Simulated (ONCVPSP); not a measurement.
## polonium ONCV: all-electron and pseudo phase curves

ONCVPSP 4.0.1 input, shortened (lines: element, Z, core and valence counts, functional; n l f; lmax; l rc ep ncon nbas qcut; lloc lpopt rc5 dvloc0; l nproj debl; icmod fcfact rcfact), PBE, scalar-relativistic:

```
  Po 84.00   12    3        4      upf
    1    0    2.00
    2    0    2.00
    2    1    6.00
    3    0    2.00
    3    1    6.00
    3    2   10.00
    4    0    2.00
    4    1    6.00
    4    2   10.00
    4    3   14.00
    5    0    2.00
    5    1    6.00
    5    2   10.00
    6    0    2.00
    6    1    4.00
    2
    0    1.60    0.00    5    9    3.10
    1    2.45    0.00    4    8    2.80
    2    1.60    0.00    3    8    9.90
    2    5    1.60    0.00
    0    1    1.30
    1    3    2.50
    2    0    1.30
    2    0.55    1.15
```

The phase is arctan(r·R′/R) of the radial function R(r), unwrapped; energies in Ha, scanned from -3 to 5 Ha. A pole is an energy at which the radial function vanishes at the test radius. The pseudo phase is shifted by a multiple of π to meet the all-electron one at the reference energy, and phase errors are pseudo minus all-electron; the curves can meet again beyond the range given. Levels narrower than the energy grid can be missing from the lists of poles.

| channel | radius (bohr) | reference energy (Ha) | poles, all-electron | poles, pseudo | unbroken range about the reference energy with phases within 0.05 rad | phase error 1 Ha above the reference energy (rad) |
| --- | --- | --- | --- | --- | --- | --- |
| s | 1.62 | -0.62 | 4.17 | 2.52 | below 1.5 | -0.019 |
| p | 2.49 | -0.21 | 0.96 | 0.95 | the whole range | -0.000 |
| d | 1.62 | -1.22 | -0.36 | -0.37 | below 2.0 | -0.002 |

Note: ghosts flagged at negative energy: s at -125.0 eV; GHOST(+) flagged for p at 137.0 eV. A true bound ghost makes a file unfit for plane-wave use.

Phases in the p channel:

```tsv
E (Ha)	all-electron	pseudo
-2.98	1.352	1.350
-2.54	1.323	1.321
-2.10	1.280	1.278
-1.66	1.209	1.208
-1.22	1.067	1.066
-0.78	0.653	0.652
-0.34	-0.620	-0.620
0.10	-1.272	-1.272
0.54	-1.472	-1.472
0.98	-1.576	-1.576
1.42	-1.657	-1.657
1.86	-1.748	-1.748
2.30	-1.907	-1.907
2.74	-2.405	-2.406
3.18	-3.875	-3.876
3.62	-4.375	-4.375
4.06	-4.523	-4.524
4.50	-4.596	-4.596
4.94	-4.641	-4.641
```

The phases are scanned on a grid, which can step over a narrow ghost, so a range of agreement may be shorter than given.

Timing: the ONCVPSP run behind this needed 3.3 s of wall time on one thread (processor not recorded).
